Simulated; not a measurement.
Program: an electronic-structure code.

input.yaml

```yaml
crystal:
  periodic: [false, false, false]
  atoms:
    - { symbol: C, position_ang: [-0.557027, 0.770668, -0.470973] }
    - { symbol: B, position_ang: [0.262144, -0.346277, 0.189465] }
    - { symbol: C, position_ang: [0.970776, -1.327106, 0.784821] }
    - { symbol: F, position_ang: [1.671854, -2.292107, 1.374846] }
    - { symbol: H, position_ang: [-1.064863, 0.433889, -1.382846] }
    - { symbol: H, position_ang: [-1.338974, 1.114806, 0.22244] }
    - { symbol: H, position_ang: [0.05611, 1.646128, -0.717742] }
magnetization:
  spin_polarized: true
  initial_magnetization: 1
basis:
  gaussian: { orbitals: "6-31G" }
hamiltonian:
  xc: b3lyp
  dispersion: d4
md:
  timestep: 0.5
  n_steps: 25
  ensemble: langevin
  temperature: 700.0
  initial_velocities: maxwell_boltzmann
  seed: 390540
  friction: 0.02
```

Run as:

```bash
$ dft run input.yaml --threads 1 --pin off --max-ram 2048MiB --backend cpu --events-out ev --progress --plain --runs-dir out
```

Question: What happens when this is run?

Answer: The input was rejected before any iteration.

```
Error: YAML parse error: error: line 22 column 13: unknown variant `langevin`, expected one of nve, nve_milne, nvt_langevin, nvt_nose_hoover, npt_langevin
  --> <input>:22:13
   |
20 |   timestep: 0.5
21 |   n_steps: 25
22 |   ensemble: langevin
   |             ^ unknown variant `langevin`, expected one of nve, nve_milne, nvt_langevin, nvt_nose_hoover, npt_langevin
23 |   temperature: 700.0
24 |   initial_velocities: maxwell_boltzmann
```

Cost: the B3LYP-D4/6-31G dynamics run behind this (7 atoms in its input) lasted 0.03 s of wall time on one thread of Arm Neoverse N1. The host was shared with other jobs. The program was a development build.
